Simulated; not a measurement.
`CC(C)(C)[CH2][AlH][Cl]` + `[NH2][InH2]` → `CC(C)(C)[NH][InH2]` + `[CH3][AlH][Cl]`  (substitution at a C–C bond)

Program: an electronic-structure code. Geometries: PBE0-D4/def2-TZVP. ΔE: electronic, gas phase. CCSD(T)/CBS is the MP2 limit (def2-TZVPP, def2-QZVPP) plus CCSD(T) − MP2 in def2-TZVPP, frozen cores. Functionals use def2-TZVPP. Elements past krypton have def2 core potentials. For In outer-core shells are correlated without core-valence functions, which leaves a few kJ/mol of doubt a bond. One conformer a species, not always the lowest.

`CC(C)(C)[CH2][AlH][Cl]`:

Cartesian coordinates in Å:
```
C -1.084 -1.116 0.484
C 0.195 -0.317 0.245
C 0.166 0.949 1.099
C 1.400 -1.165 0.645
C 0.295 0.081 -1.239
Al -0.984 1.481 -1.705
Cl -0.241 3.277 -2.524
H -1.179 -1.396 1.537
H -1.084 -2.035 -0.109
H -1.976 -0.544 0.211
H 0.137 0.718 2.167
H -0.732 1.553 0.893
H 1.043 1.575 0.912
H 1.339 -1.471 1.694
H 1.456 -2.069 0.033
H 2.331 -0.610 0.508
H 1.297 0.473 -1.452
H 0.174 -0.805 -1.874
H -2.554 1.422 -1.524
```

`[NH2][InH2]`:

Cartesian coordinates in Å:
```
N 0.848 0.596 -0.202
In -0.763 -0.538 0.182
H 1.354 1.117 0.494
H 1.249 0.720 -1.116
H -1.441 -1.318 -1.183
H -1.246 -0.577 1.825
```

`CC(C)(C)[NH][InH2]`:

```xyz
18

C     1.495    0.391    0.878
C     0.377    0.033   -0.103
C     0.849    0.319   -1.531
C     0.048   -1.446    0.029
N    -0.804    0.828    0.190
In   -2.693    0.368    0.717
H     2.408   -0.175    0.670
H     1.181    0.182    1.903
H     1.738    1.456    0.810
H     0.068    0.057   -2.247
H     1.752   -0.247   -1.775
H     1.077    1.382   -1.652
H    -0.744   -1.735   -0.667
H     0.928   -2.055   -0.190
H    -0.284   -1.685    1.043
H    -0.605    1.815    0.105
H    -3.642    1.782    0.928
H    -3.148   -1.270    0.892
```

`[CH3][AlH][Cl]`:

Z-matrix (Å, degrees):
```
C
Al 1 1.938
H 1 1.091 2 112.6
H 1 1.095 2 110.5 3 121.1
H 1 1.095 2 110.6 3 -121.2
Cl 2 2.105 1 119.4 3 0.3
H 2 1.579 1 124.6 3 -179.6
```

```
     level  ΔE (kJ/mol)
r2SCANh-D4          8.2
    revPBE          5.2
```

Task: What does CCSD(T)/CBS give? (An estimate is asked.)

Result: the program gave: +5.9 kJ/mol. The listed levels differ from it by 2.3, -0.7 kJ/mol.

Largest T1 diagnostic among the species: 0.016.

Leaving LDA and LC-ωPBE aside and taking each functional with its dispersion term where it has one, the values, not all of them listed here, spread over 8.9 kJ/mol, from BLYP-D4 to ωB97M-V. At CCSD(T), def2-SVP lies −6.3 kJ/mol from the extrapolated value and def2-TZVPP +0.3 kJ/mol. From BLYP to BHLYP (50 % exact exchange), in def2-TZVPP and without D4, ΔE moves by +5.6 kJ/mol.

CCSD(T)/CBS has its own doubt, a few kJ/mol and more with outer-core shells, so smaller differences from it don't rank the levels.

Wall times of runs on species here (6 to 19 atoms): CCSD(T)/def2-SVP single point (4 runs), 1.1 to 13 s each on 2 threads, plus one NVIDIA H100 GPU for 2 of the runs; PBE0-D4/def2-TZVPP single point (4 runs), 1.2 to 14 s each on 2 threads, plus one NVIDIA H100 GPU for 2 of the runs; B97M-V/def2-TZVPP single point (4 runs), 3.3 to 14 s each on 2 threads, plus one NVIDIA H100 GPU for 2 of the runs; MP2/def2-QZVPP single point (4 runs), 7 to 17 s each on 2 threads, plus one NVIDIA H100 GPU for 2 of the runs; CCSD(T)/def2-TZVPP single point (4 runs), 10 to 31 s each on 2 threads, plus one NVIDIA H100 GPU for 2 of the runs; PBE0-D4/def2-TZVP vibrational analysis (2 runs), 35 to 58 s each on 2 threads. The processor wasn't recorded. Some GPUs were shared, and the program was a development build.
